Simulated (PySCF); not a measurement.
# Nuclear repulsion and electron count by hand

System: F4Se, singlet, at a GFN2-xTB geometry. This is a square pyramid with four equal Se-F bonds, not the see-saw shape of the real molecule, so the repulsion energy holds for this geometry only. Level: PBE0/6-31G* (PySCF). Sums are taken with unrounded values, so a last digit can differ.

Coordinates (Å):

```
atom         x         y         z
----  --------  --------  --------
Se1   -0.00203   0.00254   0.35944
F2     0.96818   1.31905  -0.34335
F3     1.32334  -0.96860  -0.32517
F4    -0.96434  -1.32385  -0.33559
F5    -1.31950   0.96380  -0.35378
```

Work out the nuclear repulsion energy and the numbers of alpha and beta electrons.

In atomic units each pair adds Z_i Z_j / r_ij, with r in bohr (1 bohr = 0.529177 Å).
| pair | r (Å) | r (bohr) | Z_i Z_j | term (Eh) |
|---|---|---|---|---|
| Se1-F2 | 1.7800 | 3.3637 | 306 | 90.9707 |
| Se1-F3 | 1.7800 | 3.3637 | 306 | 90.9707 |
| Se1-F4 | 1.7800 | 3.3637 | 306 | 90.9707 |
| Se1-F5 | 1.7800 | 3.3637 | 306 | 90.9707 |
| F2-F3 | 2.3151 | 4.3749 | 81 | 18.5145 |
| F2-F4 | 3.2741 | 6.1871 | 81 | 13.0917 |
| F2-F5 | 2.3151 | 4.3749 | 81 | 18.5145 |
| F3-F4 | 2.3151 | 4.3749 | 81 | 18.5145 |
| F3-F5 | 3.2741 | 6.1871 | 81 | 13.0917 |
| F4-F5 | 2.3151 | 4.3749 | 81 | 18.5145 |
The sum is 464.1244 Eh; PySCF gives 464.1244 Eh. The atomic numbers add up to 70, so at charge +0 there are 70 electrons; multiplicity 1 means 0 unpaired, so 35 alpha and 35 beta.
